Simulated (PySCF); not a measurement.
Basis set benchmark on one molecule

Molecule: `InChI=1S/C4H9NO2/c1-2-3-4-5(6)7/h2-4H2,1H3`.

Geometry:
| atom | x (Å) | y (Å) | z (Å) |
| --- | --- | --- | --- |
| C1 | -1.693 | 0.509 | 0.649 |
| C2 | -0.896 | -0.768 | 0.431 |
| C3 | 0.045 | -0.734 | -0.770 |
| C4 | 1.057 | 0.398 | -0.747 |
| N5 | 1.877 | 0.335 | 0.502 |
| O6 | 1.821 | 1.277 | 1.258 |
| O7 | 2.529 | -0.669 | 0.672 |
| H8 | -2.255 | 0.794 | -0.255 |
| H9 | -1.042 | 1.353 | 0.926 |
| H10 | -2.420 | 0.384 | 1.465 |
| H11 | -0.311 | -0.999 | 1.338 |
| H12 | -1.581 | -1.621 | 0.299 |
| H13 | 0.593 | -1.686 | -0.843 |
| H14 | -0.533 | -0.626 | -1.704 |
| H15 | 0.596 | 1.392 | -0.757 |
| H16 | 1.770 | 0.310 | -1.579 |

Geometry PBE0-D3(BJ)/def2-SVP throughout; GIAO in PySCF, gas phase, one conformer, non-relativistic; equivalent atoms averaged; functional PBE0.

Reference values (measured; solution, not stated per compound (mostly CDCl3 or CCl4); Pretsch, Buehlmann, Badertscher, Structure Determination of Organic Compounds, 4th ed. (2009)): δ(H15/H16) = 4.47 ppm, δ(H13/H14) = 2.07 ppm, δ(H11/H12) = 1.50 ppm, δ(H8/H9/H10) = 1.07 ppm. Computed shifts are taken against TMS, calculated as an isolated molecule at each level.

Q: How do the basis sets STO-3G, 6-31G, 6-31G*, 6-311+G(2d,p) perform against the reference? Times are CPU seconds on 1 thread of an Intel Xeon 6975P-C, shared host.

A: 
```csv
basis set,functions,H15/H16,H13/H14,H11/H12,H8/H9/H10,mean abs. error H,core-s
STO-3G,44,3.74,1.66,0.69,0.75,0.57,3.7
6-31G,81,4.54,2.12,1.51,1.19,0.06,7.4
6-31G*,116,4.09,1.92,1.49,1.06,0.14,9.6
"6-311+G(2d,p)",243,4.31,1.95,1.37,0.97,0.13,34
```

For ¹H the closest is 6-31G (0.06 ppm) and the furthest STO-3G (0.57 ppm). Where a smaller basis beats a larger one, errors probably cancel. One molecule is a small sample, and vibrational and solvent effects are absent from the calculation.

A small basis that lands close on one nucleus may do so by chance; judge by the trend and by all nuclei.
